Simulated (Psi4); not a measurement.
H4Al2Cl4N2, singlet, geometry from GFN2-xTB (such geometries of metal compounds can be far from the true shape). Base run: Psi4 with PBE0/pcseg-1.

Geometry (Å):
```xyz
12

Al     1.4036    -0.0510    -0.0035
Al    -1.4035     0.0511     0.0206
N      0.0509     1.3900     0.0421
H      0.0674     2.0295    -0.7514
H      0.0795     1.9798     0.8730
Cl     2.3698    -0.0734     1.7802
Cl     2.2259    -0.0941    -1.8564
N     -0.0500    -1.3893     0.0619
H     -0.0804    -2.0395    -0.7224
H     -0.0638    -1.9677     0.9011
Cl    -2.3380     0.0979     1.8206
Cl    -2.2584     0.0690    -1.8179
```
All else is at Psi4's defaults (density fitting).

Each row names what was changed in the base input (with any setting that the change needs).

```tsv
change	E (Eh)	SCF-reference dipole (D)	core-seconds (rough)
base	-2436.96024	0.19	10
functional = tpss	-2438.04943	0.19	20
functional = hf (with energy('scf'))	-2433.34299	0.20	4
functional = dsd-pbep86	-2435.74800	-	10
functional = wb97x	-2437.88199	0.19	10
functional = wb97m-v	-2437.75210	0.19	200
functional = bhhlyp	-2437.85359	0.19	10
functional = pw6b95	-2439.94046	0.19	20
functional = pbe	-2436.76891	0.19	10
functional = pbe0-dh	-2436.78824	-	10
functional = m11	-2437.84887	0.20	20
functional = cam-b3lyp	-2437.95711	0.19	20
functional = b3lyp	-2438.02952	0.19	10
```

Total energies compare only within one method and basis.
